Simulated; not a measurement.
Coulomb parameter of the 6d shell of the bohrium ion Bh2+ in the model configuration [Rn] 5f14 6d2.5 7s1 7p1.5, as a second difference U = [E(n + 0.25) + E(n - 0.25) - 2 E(n)] / (0.25)^2 with all orbitals relaxed. "Bare": the charge of the atom changes with n. "Screened": the 7p shell takes up the change at fixed total charge, which measures U(6d,6d) + U(7p,7p) - 2 U(6d,7p). Calculated with a radial shooting solver on a logarithmic mesh with Libxc functionals: Dirac Kohn-Sham, PBEsol, spin-unpolarised, spherical densities, finite nucleus; open shells are shared between the two j in proportion to 2j + 1; Fermi nuclear charge, rms radius 5.97 fm (estimated from 0.836 A^(1/3) + 0.57 fm).

case,configuration,E - E(n) (eV)
start,[Rn] 5f14 6d2.5 7s1 7p1.5,0.000
bare +0.25,[Rn] 5f14 6d2.75 7s1 7p1.5,-6.113
bare -0.25,[Rn] 5f14 6d2.25 7s1 7p1.5,6.762
screened +0.25,[Rn] 5f14 6d2.75 7s1 7p1.25,-2.361
screened -0.25,[Rn] 5f14 6d2.25 7s1 7p1.75,2.446

U(bare) = 10.389 eV, U(screened by 7p) = 1.350 eV, against the Slater integral F0(6d,6d) = 12.692 eV with frozen orbitals.

Cost: 5 timed runs behind this needed 0.18 to 0.21 s of wall time each (median 0.19 s), on one thread (processor not recorded).
